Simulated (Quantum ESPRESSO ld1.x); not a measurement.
All-electron atom: Pa69+ in [Ar] 3d4. Method: scalar-relativistic Kohn-Sham, LDA (Slater exchange, VWN5 correlation), spin-polarised, spherical densities, point nucleus; open shells are filled with parallel spins first; computed with ld1.x of Quantum ESPRESSO 7.5.

Radial electron density D(r) = 4 pi r^2 rho(r):

```
   r/bohr * D(r) (the largest magnitude, 165, reaches the edge; | marks zero)
0.0005515 |  *
0.0006955 |   *
0.0008842 |     *
 0.001115 |       *
 0.001406 |          *
 0.001788 |             *
 0.002254 |                  *
 0.002843 |                       *
 0.003614 |                            *
 0.004558 |                                  *
 0.005748 |                                      *
 0.007307 |                                          *
 0.009216 |                                          *
  0.01162 |                                         *
  0.01477 |                                      *
  0.01863 |                                     *
   0.0235 |                                        *
  0.02987 |                                                *
  0.03767 |                                                      *
  0.04751 |                                                     *
  0.06039 |                                          *
  0.07616 |                               *
  0.09605 |                              *
   0.1221 |                                  *
    0.154 |                            *
   0.1942 |               *
   0.2469 |   *
   0.3113 |*
   0.3926 *
   0.4991 *
```

D(r) has 3 maxima, at r = 0.00871, 0.0411, 0.124 bohr, and minima at 0.0179, 0.0873 bohr, inside which lie 1.87, 10.89 electrons.

Run time: the calculation behind this needed 0.68 s (wall time) on one thread (processor not recorded).
